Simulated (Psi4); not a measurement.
sulfur dioxide (O2S), singlet, at a GFN2-xTB geometry.

The Psi4 input:
```
memory 2 GB

molecule mol {
0 1
S     0.013936   -0.004006    0.377829
O    -0.033217    1.222429   -0.364198
O     0.005345   -1.214416   -0.391460
}

set {
  basis sto-3g
  reference rks
}

energy('dsd-pbep86')
print_variables()
```

Q: What does this run give for the nuclear repulsion energy, number of basis functions?

A: 
```json
{
  "nuclear_repulsion_energy": "108.3509 Eh",
  "number_of_basis_functions": "19"
}
```
